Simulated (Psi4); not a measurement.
spiropentane (C$_{5}$H$_{8}$), singlet, geometry from GFN2-xTB.

The Psi4 input:
```
memory 2 GB

molecule mol {
0 1
C    -0.000000    0.000000   -0.000000
C    -0.001824    0.757121    1.269519
C    -0.007241   -0.756922    1.269619
C     0.761549   -0.002808   -1.266866
C    -0.752484    0.002609   -1.272272
H    -0.905655    1.269773    1.566496
H     0.903510    1.263300    1.572955
H    -0.914718   -1.263053    1.566662
H     0.894447   -1.269526    1.573121
H     1.268772   -0.909242   -1.565228
H     1.275246    0.899934   -1.565346
H    -1.264037   -0.900181   -1.574270
H    -1.257564    0.908996   -1.574389
}

set {
  basis aug-pcseg-1
  reference rks
}

energy('b3lyp')
print_variables()
```

**Question.** Estimate the nuclear repulsion energy that B3LYP/aug-pcseg-1 in Psi4 returns for this input.

**Answer.** 171.0240 Eh

**Question.** Give the total energy at the level B3LYP/aug-pcseg-1.

**Answer.** -195.2433 Eh

**Question.** What dipole moment does B3LYP/aug-pcseg-1 give?

**Answer.** 0.00 D

**Question.** Give the number of basis functions at the level B3LYP/aug-pcseg-1.

**Answer.** 187
